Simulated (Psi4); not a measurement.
C$_{5}$H$_{4}$, singlet, at a GFN2-xTB geometry.

Input for Psi4:
```
memory 2 GB

molecule mol {
0 1
  C    -2.121770   -0.740636    0.060483
  C    -1.196022    0.016421    0.052717
  C    -0.055300    0.916270    0.041730
  C     1.185099    0.164555   -0.044474
  C     2.194961   -0.472084   -0.115714
  H    -2.941559   -1.394567    0.068068
  H    -0.132405    1.591601   -0.817991
  H    -0.055107    1.515314    0.959490
  H     3.087256   -1.019503   -0.178012
}

set basis def2-svpd
set reference rks

energy('pbe')
print_variables()
```

Q: What does this run give for the dipole moment, nuclear repulsion energy, number of basis functions, total energy?

A: 
The dipole moment is 0.54 D, the nuclear repulsion energy is 125.9516 Eh and the number of basis functions is 132. The total energy is -192.391201 Ha.
